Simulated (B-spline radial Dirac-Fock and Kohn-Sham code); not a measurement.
Method: Dirac-Fock energy differences between relaxed states, corrected for Breit and QED terms. Computed with a B-spline atomic structure program. Free atoms and ions in their tabulated ground configurations, energies from the vacuum level.

**Question.** Order these levels by binding energy, lowest first.
A. Ru⁷⁺ 2p1/2
B. Bh²⁺ 4p3/2
C. Lr⁺ 4p1/2
D. Sg 4p1/2
E. Ra 3p3/2
F. Cl 1s

**Answer.** B (1771.9 eV), C (1986.3 eV), D (2225.5 eV), F (2831.2 eV), A (3099.8 eV), E (3799.5 eV).

**Question.** Order these levels by binding energy, lowest first.
A. Br⁷⁺ 3p3/2
B. Ac⁶⁺ 5s
C. Pu 5p1/2
D. Tm³⁺ 4p3/2
E. Hf⁴⁺ 4p3/2
F. Po⁵⁺ 4d5/2

**Answer.** C (289.2 eV), A (308.1 eV), B (351.9 eV), D (376.2 eV), E (437.2 eV), F (539.2 eV).

**Question.** Order these levels by binding energy, lowest first.
A. Sn⁷⁺ 3p3/2
B. Eu⁴⁺ 3p3/2
C. Ac⁴⁺ 4p3/2
D. Pr⁺ 3p3/2
E. U²⁺ 4d5/2
F. Ho⁶⁺ 3d5/2

**Answer.** E (757.4 eV), A (842.7 eV), C (974.5 eV), D (1252.4 eV), F (1453.4 eV), B (1548.6 eV).

**Question.** Order these levels by binding energy, lowest first.
A. Tc⁶⁺ 2s
B. Cl⁺ 1s
C. Am⁶⁺ 3s
D. No 3d5/2
E. Mt 3p3/2
F. Ac⁵⁺ 3p3/2

**Answer.** B (2846.1 eV), A (3153.8 eV), F (3982.0 eV), D (4748.8 eV), C (6234.5 eV), E (6879.4 eV).

**Question.** Order these levels by binding energy, lowest first.
A. Ag⁵⁺ 2p3/2
B. Bi²⁺ 3p1/2
C. Ir⁴⁺ 3p3/2
D. At⁵⁺ 3p1/2
E. U⁺ 3d5/2
F. Hs 3d5/2

**Answer.** C (2618.1 eV), A (3445.5 eV), E (3568.2 eV), B (3729.0 eV), D (4067.0 eV), F (5587.0 eV).
